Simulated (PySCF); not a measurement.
C₅H₁₃PSe.
Cartesian coordinates in Å at the PBE0-D3(BJ)/def2-SVP level; atoms count from 1:
```
atom  x, y, z in Å
C1    -1.8553   -1.9575   -0.2313
C2    -1.5763   -0.5396    0.2403
C3    -0.3465    0.1258   -0.3788
C4    -0.1732    1.5554    0.1190
P5     1.1807   -0.8616   -0.0328
C6     2.5458    0.0207   -0.8562
Se7    1.5201   -1.3258    1.9857
H8    -1.8935   -2.0242   -1.3311
H9    -1.0890   -2.6602    0.1308
H10   -2.8218   -2.3123    0.1557
H11   -1.4497   -0.5343    1.3367
H12   -2.4423    0.1083    0.0211
H13   -0.4410    0.1162   -1.4815
H14    0.0510    1.5618    1.1974
H15   -1.1041    2.1221   -0.0375
H16    0.6327    2.0900   -0.4039
H17    1.0161   -1.9836   -0.8922
H18    2.2805    0.2892   -1.8903
H19    3.4274   -0.6345   -0.8529
H20    2.7832    0.9235   -0.2772
```

Linear response at B3LYP/def2-SVPD (PySCF, frozen core in the response, non-relativistic). Relativistic effects, spin–orbit coupling among them, are left out although an element past zinc is present.

Static isotropic polarisability: 119.18 au (17.66 Å³), principal values 106.5, 121.3, 129.8 au.

(1) What is the polarisability at 1064 nm and at the sodium D line?

(2) What is the isotropic C6 coefficient between two such molecules, C6 = (3/π)∫α(iω)² dω?

(3) Which effective excitation energy ω̄ makes London's formula C6 = (3/4)α²ω̄ exact here?

(4) How many electrons N does the Slater–Kirkwood formula C6 = (3/4)·√N·α^(3/2) need to give this C6?

(5) How anisotropic is the static polarisability, by Δα² = ½[(α1 − α2)² + (α2 − α3)² + (α3 − α1)²]?

(6) What molar refraction at the D line follows from R = (4π/3)·N_A·α′, with α′ the polarisability volume?

(7) What three-body coefficient follows from the one-pole estimate C9 = (3/4)·α·C6?

(8) What n − 1 at the D line would an ideal gas of it have at 273.15 K and 1 atm (2.6868 × 10¹⁹ cm⁻³), by n − 1 = 2π·N·α′?

Results:

(1) 120.55 au at 1064 nm (+1.1 %), 123.88 au at 589.3 nm (+3.9 %). The rise at 589.3 nm is 3.45 times that at 1064 nm; a pure ω² law gives 3.26. The lowest singlet lies at 262 nm, shorter than both wavelengths.

(2) 5201 au (Eh·bohr⁶) by a ten-point quadrature over imaginary frequencies, which is 3110 eV·Å⁶ or 300 J·nm⁶/mol.

(3) ω̄ = 4·C6/(3α²) = 0.488 Eh = 13.3 eV. A one-pole form α(ω) = α/(1 − ω²/ω̄²) fitted to the 1064 nm value gives 11.0 eV. London's choice of the ionisation energy (7.98 eV, ΔSCF at the same level) gives C6 = 3120 au, 40 % too low.

(4) N = (4·C6/3)²/α³ = 28.4; the species has 92 electrons in all.

(5) Δα = 20.4 au, or 0.17 of the isotropic value.

(6) α′ = 18.36 Å³ gives R = 46.31 cm³/mol, for isolated, non-vibrating species.

(7) 465000 au. This is an estimate from the two numbers above, not a computed integral.

(8) 30.99 × 10⁻⁴, a formal value whether or not that pressure can be reached.

One conformer stands for the species.

Timing: the TDDFT B3LYP/def2-SVPD run behind this (20 atoms in its input) needed 7.4 min of wall time on one thread of Arm Neoverse V2, with a peak memory of 1.1 GiB. The host was shared with other jobs.
